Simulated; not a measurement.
Input:

Input:
```yaml
crystal:
  periodic: [false, false, false]
  atoms:
    - {symbol: C, position_ang: [-2.40749382, 0.60762864, 0.39750895]}
    - {symbol: C, position_ang: [-1.03145716, 0.14057155, -0.02906301]}
    - {symbol: C, position_ang: [0.04911003, 0.43526672, 1.01927964]}
    - {symbol: C, position_ang: [1.42849429, 0.08156540, 0.61439705]}
    - {symbol: Cl, position_ang: [2.19714696, 1.01010182, -0.60745327]}
    - {symbol: Cl, position_ang: [-1.07336605, -1.65078014, -0.36422628]}
    - {symbol: H, position_ang: [-2.39592804, 1.69032587, 0.54590849]}
    - {symbol: H, position_ang: [-3.15174643, 0.37143327, -0.36155315]}
    - {symbol: H, position_ang: [-2.70597703, 0.13323149, 1.33327430]}
    - {symbol: H, position_ang: [-0.74681142, 0.58626009, -0.98012151]}
    - {symbol: H, position_ang: [-0.19886865, -0.10220012, 1.93792142]}
    - {symbol: H, position_ang: [-0.00774642, 1.50769419, 1.23799819]}
    - {symbol: H, position_ang: [1.87088274, -0.88540728, 0.79238894]}
basis:
  gaussian:
    orbitals: STO-3G
magnetization: {spin_polarized: true, initial_magnetization: 1}
correlation: {method: ccsd_t, electrons: outside_noble_gas}
```

### Question
Which total energy does the run end on?

### Answer
-1063.10221 Eh (CCSD(T)/STO-3G). The basis has 45 functions.

It need not be the lowest isomer of its formula.
